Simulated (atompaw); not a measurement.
**PBE PAW (atompaw) dataset for Ga, scalar-relativistic all-electron reference.**

atompaw 4.2.0.5 input, output lines left out:

```
Ga 31
GGA-PBE scalarrelativistic loggrid 1500 logderivrange -3 5 201
4 4 3 0 0 0
4 1 1
0 0 0
c
c
c
v
c
c
v
v
2
1.90 1.70 1.75 1.15
y
2.2
n
y
2.2
n
y
0.1
n
custom polynom vanderbiltortho sinc
3 -0.5 vpsmatchnc
1.90
1.90
1.90
1.90
1.55
1.55
```

All-electron outer shells of the reference configuration (PBE, scalar-relativistic, ld1.x):

```json
{"shell": "3s", "level (eV)": "-148.13", "outermost node (bohr)": "0.27", "outermost maximum (bohr)": "0.56"}
{"shell": "3p", "level (eV)": "-98.86", "outermost node (bohr)": "0.24", "outermost maximum (bohr)": "0.56"}
{"shell": "3d", "level (eV)": "-19.15", "outermost node (bohr)": "–", "outermost maximum (bohr)": "0.53"}
{"shell": "4s", "level (eV)": "-8.95", "outermost node (bohr)": "0.81", "outermost maximum (bohr)": "1.90"}
{"shell": "4p", "level (eV)": "-2.58", "outermost node (bohr)": "0.87", "outermost maximum (bohr)": "2.53"}
```

Results:

| Item | Value |
| --- | --- |
| Cutoffs needed | 70 Ry and 100 Ry (the cutoffs (Ry, on a coarse ladder) from which the occupation-weighted sum of valence levels, in a spherical-Bessel basis at the reference potential, stays within 10 and 1 mRy of its value at 400 Ry) |
| Ghost test | ghost states, extra bound levels that the all-electron valence spectrum of the same l lacks: s at -1629.2 eV, p at -53.6 eV; a true bound ghost makes a file unfit for plane-wave use (spherical-Bessel basis up to 400 Ry, 20 bohr box) |
| Lowest eigenvalue of the overlap operator | 0.02 (s channel) |
| Overlap eigenvalues printed by atompaw (projector basis) | 0.00528, 0.642, 4.83, 283, 2.02e+03, 3.26e+03 |
| Share of each valence orbital outside the PAW sphere | 4s 65 %, 4p 87 %, 3d 3 % |

Generation and tests took about 7.9 s on one core of a shared server CPU.
